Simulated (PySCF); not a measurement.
Someone meant to run PySCF with HF/def2-SV(P) on F3OTa, singlet, at a GFN2-xTB geometry (such geometries of metal compounds can be far from the true shape) (core potentials on Ta).

Here is a job for PySCF.
```python
from pyscf import gto, scf

mol = gto.M(
    atom='''
Ta    0.01693925    0.00907486   -0.01955256
O     1.06782099    0.57206336   -1.23255967
F     0.97007396   -0.95600876    1.21861489
F    -0.36898162   -0.31293587   -0.24524293
F    -0.78718062    1.43819507    0.80744046
''',
    basis='def2-sv(p)',
    ecp={'Ta': 'def2-sv(p)'},
    charge=0,
    spin=0,
    verbose=5,
)

mf = scf.RHF(mol)
mf.kernel()
mf.analyze()
```

Output, abridged:

```
PySCF version 2.14.0

[INPUT] verbose = 5
[INPUT] max_memory = 4000
[INPUT] num. atoms = 5
[INPUT] num. electrons = 48
[INPUT] charge = 0
[INPUT] spin (= nelec alpha-beta = 2S) = 0
[INPUT] symmetry False subgroup None
[INPUT] Mole.unit = angstrom
[INPUT] Symbol           X                Y                Z      unit          X                Y                Z       unit  Magmom
[...]
[INPUT] ---------------- BASIS SET ----------------
[INPUT] l, kappa, [nprim/nctr], expnt,             c_1 c_2 ...
[INPUT] F
[...]
                                435.4193912       -0.039904258866
                                98.843328866      -0.17912768038
                                27.485198001      -0.46758090825
                                8.5405498171      -0.4465313102
[...]
                                4.9872339257      -0.23754317067
                                1.3491613954      -0.51287353587
[...]
[INPUT] O
[...]
                                340.87010191      -0.03989003923
                                77.363135167      -0.17853911985
                                21.47964494       -0.46427684959
                                6.6589433124      -0.44309745172
[...]
                                3.863550544       0.23094120765
                                1.0480920883      0.51375311064
[...]
[INPUT] Ta
[...]
                                12                -1.6510077975
[...]
                                5.69841           -0.46968874449
                                1.177721196       0.50905100155
                                0.54478533555     0.52298161137
[...]
                                1.4528884813      0.18558319471
                                0.61042908544     0.42959071631
                                0.2421627651      0.434972282315
[...]
nuclear repulsion = 313.411074703448
number of shells = 35
number of NR pGTOs = 146
number of NR cGTOs = 81
basis = def2-sv(p)
ecp = {'Ta': 'def2-sv(p)'}

******** <class 'pyscf.scf.hf.RHF'> ********
method = RHF
initial guess = minao
damping factor = 0
level_shift factor = 0
DIIS = <class 'pyscf.scf.diis.CDIIS'>
diis_start_cycle = 1
diis_space = 8
diis_damp = 0
SCF conv_tol = 1e-09
SCF conv_tol_grad = None
SCF max_cycles = 50
direct_scf = True
direct_scf_tol = 1e-13
Set gradient conv threshold to 3.16228e-05
Initial guess from minao.
Density of valence part of ANO basis will be used as initial guess for Ta
[...]
converged SCF energy = -401.57142990842
Total Energy =                        -401.571429908419987
[...]
4 F 3pz         -0.00170   0.03286   0.00317  -0.01129   0.00450
4 F 3dxy        -0.06715   0.02319   0.02116  -0.00032   0.01037
4 F 3dyz        -0.10778  -0.01159  -0.00265   0.00726  -0.01160
4 F 3dz^2        0.03444   0.00930   0.01228   0.00280   0.00341
4 F 3dxz        -0.05238   0.01939  -0.00222  -0.00112   0.00602
4 F 3dx2-y2      0.05434  -0.00982   0.00172  -0.01005   0.00748
               #81
0 Ta 5s         -0.02756
0 Ta 6s         -0.01056
0 Ta 7s         -0.02187
0 Ta 8s         -0.39816
0 Ta 9s         -0.56369
0 Ta 10s         0.57763
0 Ta 5px         0.00009
0 Ta 5py         0.00008
0 Ta 5pz         0.00005
0 Ta 6px         0.08140
0 Ta 6py         0.06695
0 Ta 6pz         0.04674
0 Ta 7px        -0.10791
0 Ta 7py        -0.09001
0 Ta 7pz        -0.06422
0 Ta 5dxy       -0.00218
0 Ta 5dyz       -0.00461
0 Ta 5dz^2       0.00080
0 Ta 5dxz       -0.00523
0 Ta 5dx2-y2     0.00362
0 Ta 6dxy        0.00248
0 Ta 6dyz        0.00313
0 Ta 6dz^2      -0.00039
0 Ta 6dxz        0.00793
0 Ta 6dx2-y2    -0.00569
1 O 1s          -0.00003
1 O 2s          -0.00150
1 O 3s          -0.00353
1 O 2px          0.00558
1 O 2py          0.00280
1 O 2pz         -0.00755
1 O 3px          0.00167
1 O 3py         -0.00034
1 O 3pz         -0.00758
1 O 3dxy        -0.00336
1 O 3dyz         0.00531
1 O 3dz^2       -0.00484
1 O 3dxz         0.01014
1 O 3dx2-y2     -0.00276
2 F 1s          -0.00000
2 F 2s           0.00104
2 F 3s           0.00159
2 F 2px         -0.00116
2 F 2py          0.00188
2 F 2pz         -0.00186
2 F 3px         -0.00355
2 F 3py         -0.00071
2 F 3pz         -0.00217
2 F 3dxy         0.00293
2 F 3dyz         0.00390
2 F 3dz^2       -0.00107
2 F 3dxz        -0.00297
2 F 3dx2-y2      0.00051
3 F 1s           0.00456
3 F 2s          -0.16607
3 F 3s          -0.20669
3 F 2px          0.12615
3 F 2py          0.10523
3 F 2pz          0.07365
3 F 3px         -0.10326
3 F 3py         -0.08718
3 F 3pz         -0.05951
3 F 3dxy        -0.11561
3 F 3dyz        -0.06740
3 F 3dz^2        0.03956
3 F 3dxz        -0.08032
3 F 3dx2-y2     -0.02081
4 F 1s          -0.00000
4 F 2s           0.00103
4 F 3s           0.00261
4 F 2px          0.00170
4 F 2py         -0.00201
4 F 2pz         -0.00119
4 F 3px         -0.00112
4 F 3py         -0.00363
4 F 3pz         -0.00146
4 F 3dxy         0.00384
4 F 3dyz        -0.00312
4 F 3dz^2        0.00102
4 F 3dxz         0.00228
4 F 3dx2-y2      0.00165
Dipole moment(X, Y, Z, Debye): -5.92861, -4.77124, -2.44485
```

**Question.** Why isn't this the intended calculation, and what should change?

**Answer.** Atom 4 was placed far too close to atom 1. The run ends without an error, but with the wrong result: -401.57143 Eh against -429.45620 Eh for the correct input (27.88 Eh). Signs: nuclear repulsion 313.41 Eh in place of 215.93 Eh. Mend: move it back to a bonding distance.
```diff
     atom='''
-Ta    0.01693925    0.00907486   -0.01955256
-O     1.06782099    0.57206336   -1.23255967
-F     0.97007396   -0.95600876    1.21861489
-F    -0.36898162   -0.31293587   -0.24524293
-F    -0.78718062    1.43819507    0.80744046
+Ta    0.016939    0.009075   -0.019553
+O     1.067821    0.572063   -1.232560
+F     0.970074   -0.956009    1.218615
+F    -1.269464   -1.064294   -0.771854
+F    -0.787181    1.438195    0.807440
 ''',
```
